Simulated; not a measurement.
Cost and result up the ladder for BH2(NMe2) (C2H8BN) (12 atoms). Charge 0, multiplicity 1. Geometry: PBE0-D4/def2-SVP.

Cartesian coordinates in Å:
```
B 0.5145 1.4465 -0.3802
C -0.6316 -0.1204 1.1870
C 0.2407 -0.9788 -0.8980
N 0.0622 0.1738 -0.0455
H 1.0871 1.6080 -1.4339
H 0.3235 2.3592 0.3908
H -1.6396 -0.5275 0.9894
H -0.7348 0.7913 1.7880
H -0.0845 -0.8739 1.7819
H 0.7735 -0.6917 -1.8127
H 0.8211 -1.7670 -0.3856
H -0.7321 -1.4195 -1.1811
```

The program on 2 threads of Arm Neoverse V2 on a shared host. Times are rough, and most runs start from the orbitals of an earlier one. PBE0-D4/def2-TZVP serves as the yardstick here, not as an exact answer. Differences are given only for rows in sets of like size (and for xTB, whose basis is part of the method), since another set adds its own error. Binding counts from free atoms at the same level (B doublet, C triplet, N quartet, H doublet; other spins of the atoms weren't run), without zero-point energy or a counterpoise term.

Correlated methods freeze 4 core orbitals. Another isomer (singlet) lies 1.44 eV lower at PBE0-D4/def2-TZVP; other spin states weren't run for this one.

Correlated methods converge slowly with the basis.

```csv
level,functions,wall time,binding energy per atom (eV),difference from PBE0-D4/def2-TZVP (eV)
HF/STO-3G,28,0.1 s,3.67,–
HF/def2-TZVP,172,0.75 s,2.91,-1.00
PBE-D4/def2-SVP,96,1 s,4.00,–
PBE0-D4/def2-SVP,96,1.1 s,3.95,–
BHLYP-D4/def2-TZVP,172,2 s,3.82,-0.09
PBE0-D4/def2-TZVP,172,2.3 s,3.91,0.00
PBE-D4/def2-TZVP (with forces),172,2.3 s,3.96,0.05
r2SCAN-D4/def2-TZVP,172,3.2 s,3.90,-0.02
r2SCANh-D4/def2-TZVP,172,3.5 s,3.88,-0.03
CCSD(T)/def2-TZVP,172,35 s,3.76,-0.16
```
